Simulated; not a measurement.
Series Ta(NSiMe3)X3: PBE-D4/def2-SVP single points on relaxed structures, gas phase. Core potentials for Ta, no spin–orbit coupling. Binding counts from free atoms in the multiplicity of their measured ground term, without zero-point energy. Singlets are spin-restricted. The structures are stationary points that may keep the symmetry of their start.

Estimate the order by binding per atom (eV), lowest first.
A. Ta(NSiMe3)(OH)3 (C3H12NO3SiTa) (singlet)
B. Ta(NSiMe3)Cl3 (C3H9Cl3NSiTa) (singlet)
C. Ta(NSiMe3)(CH2SiH3)3 (C6H24NSi4Ta) (singlet)

C (3.85), B (4.23), A (4.36).

In full:

| species | atoms | state | geometry | HOMO (eV) | LUMO (eV) | gap (eV) | binding per atom (eV) | lowest of the spins relaxed | point group (within 0.1 Å) |
| --- | --- | --- | --- | --- | --- | --- | --- | --- | --- |
| Ta(NSiMe3)Cl3 (C3H9Cl3NSiTa) | 18 | singlet | PBE0-D4/def2-SVP | -6.73 | -2.79 | 3.94 | 4.23 | – | C3 |
| Ta(NSiMe3)(OH)3 (C3H12NO3SiTa) | 21 | singlet | PBE0-D4/def2-SVP | -5.98 | -0.61 | 5.37 | 4.36 | – | C3 |
| Ta(NSiMe3)(CH2SiH3)3 (C6H24NSi4Ta) | 36 | singlet | r2SCAN-D4/def2-SVP | -6.04 | -2.00 | 4.04 | 3.85 | singlet, of singlet/triplet | C3 |

The gap (eV) runs from 3.94 (Ta(NSiMe3)Cl3) to 5.37 (Ta(NSiMe3)(OH)3).

Run times: 11 of the runs behind this (inputs of 18 to 36 atoms) needed 2.3 s to 6.2 min of wall time each (median 24 s), on 4 threads of Arm Neoverse V1 or Intel Xeon 6975P-C. The hosts were shared, so the times are rough. The program was a development build.
